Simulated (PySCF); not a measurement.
**Static response to an electric field**

C₃H₁₂Si₂.
Structure used (GFN2-xTB), in Å, numbered top down from 1:
```
atom  x, y, z in Å
C1     2.565    0.479   -0.167
C2     1.126    0.332    0.317
C3     0.430   -0.871   -0.310
Si4   -1.357   -1.105    0.316
Si5   -2.647    0.767   -0.099
H6     2.592    0.609   -1.247
H7     3.043    1.340    0.295
H8     3.143   -0.409    0.084
H9     0.570    1.242    0.073
H10    1.123    0.228    1.405
H11    1.017   -1.768   -0.103
H12    0.428   -0.752   -1.396
H13   -1.871   -2.322   -0.330
H14   -1.274   -1.424    1.751
H15   -2.549    1.775    0.963
H16   -2.276    1.454   -1.341
H17   -4.070    0.438   -0.220
```

Level: CAM-B3LYP/def2-SVPD (PySCF), static field, nuclei fixed, core orbitals frozen in the response. The polarisability tensor in these axes (au):

```
x   109.01  -2.86  -0.54
y    -2.86  93.67  -1.63
z    -0.54  -1.63  82.13
```

**Question.** Give the principal values, the mean and the anisotropy Δα = √{½[(α1 − α2)² + (α2 − α3)² + (α1 − α3)²]}.

**Answer.** Principal values 81.87, 93.41 and 109.53 au; mean 94.94 au = 14.07 Å³ = 15.65 × 10⁻⁴⁰ C²·m²/J; Δα = 24.06 au (25 % of the mean).

**Question.** What is the dipole moment, and where does it point?

**Answer.** (0.74, 0.00, -0.13) D, 0.76 D in size, pointing from the negative to the positive side. Measured along this direction, the outermost atoms are H17 at the negative end and H8 at the positive end.

**Question.** Directions of the eigenvectors, and the extent of the frame along each?

**Answer.** Largest value along (0.98, -0.18, -0.01), where the nuclei span 7.25 Å; middle along (0.17, 0.97, -0.15), 4.33 Å; least along (0.03, 0.15, 0.99), 2.95 Å. The response follows the extents in order.

**Question.** Estimate the molar refractivity from the static electronic polarisability.

**Answer.** Lorentz–Lorenz: R = (4π/3)N_A α = 2.5225 cm³/(mol·Å³) × 14.07 Å³ = 35.5 cm³/mol, in the limit of long wavelengths.

**Question.** Orientational against electronic polarisability at 500 K (dilute gas, rigid molecules)?

**Answer.** In Gaussian units μ²/3kT = 2.76 Å³ against 14.07 Å³, a ratio of 0.20; the Debye molar polarisation (4π/3)N_A(α + μ²/3kT) is 42.5 cm³/mol, leaving out the vibrational part.

Geometry: GFN2-xTB, one conformer, isolated molecule.

The run behind these numbers computed excited states as well. Hardware: one thread of an Arm Neoverse V1, on a shared host. Cost: 66 s wall.
